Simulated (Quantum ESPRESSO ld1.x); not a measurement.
The protactinium ion Pa3+, configuration [Rn] 5f1 7s0.5 7p0.5 (fractional occupations, a model configuration). Method: Dirac Kohn-Sham, revPBE, spin-unpolarised, spherical densities, point nucleus; open shells are shared between the two j in proportion to 2j + 1; computed with ld1.x of Quantum ESPRESSO 7.5.

Normalised radial functions P(r) = r R(r) (large component), r in bohr:

```
   r/bohr * 6p3/2 (the largest magnitude, 0.752, reaches the edge; | marks zero)
 0.001046                             *
 0.001677                             *
  0.00271                             *
 0.004379                             |*
 0.007077                             |*
  0.01135                             |  *
  0.01834                             |   *
  0.02963                             |     *
  0.04789                             |   *
  0.07739                         *   |
   0.1241                     *       |
   0.2005                             |   *
    0.324                             |         *
   0.5237                *            |
   0.8396                      *      |
    1.357                             |                          *
    2.193                             |                        *
    3.544                             |     *
    5.681                             *
    9.181                             *
```

6p3/2: eigenvalue -46.415 eV, 4 radial nodes at r = 0.0631, 0.177, 0.408, 0.931 bohr, <r> = 1.84 bohr, 90 % of the charge inside 2.61 bohr.

The run behind this took 0.87 s (wall time) on one thread (processor not recorded).
